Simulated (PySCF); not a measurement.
## Ionisation energy of Rn⁺ by level of theory

Rn⁺ [Xe] 4f14 5d10 6s2 6p5 (2P) → Rn²⁺ [Xe] 4f14 5d10 6s2 6p4 (3P), as a difference of total energies. Calculation: PySCF 2.14, in def2-TZVP with the def2 core potential (60 electrons) (6s5p3d2f, 50 functions); scalar relativity through the core potential. Correlated levels: valence: 5s2 5p6 5d10 frozen. The calculations carry no spin-orbit coupling.

Order these methods by the ionisation energy they give, lowest first.
A. r2SCAN
B. CCSD(T) (valence)
C. CCSD (valence)
D. PBE0

C (19.547 eV), B (19.574 eV), A (19.818 eV), D (19.865 eV).

Spin-orbit coupling is strong in these open shells (close to jj coupling). The scalar numbers leave it out and a first-order estimate fails, so it can dominate the gap to the real levels.

Errors of the correlated levels include the incompleteness of this basis and the frozen core.

For comparison: 18.99 ± 0.06 eV (theoretical estimate listed by NIST; NIST Atomic Spectra Database, ionization energies).
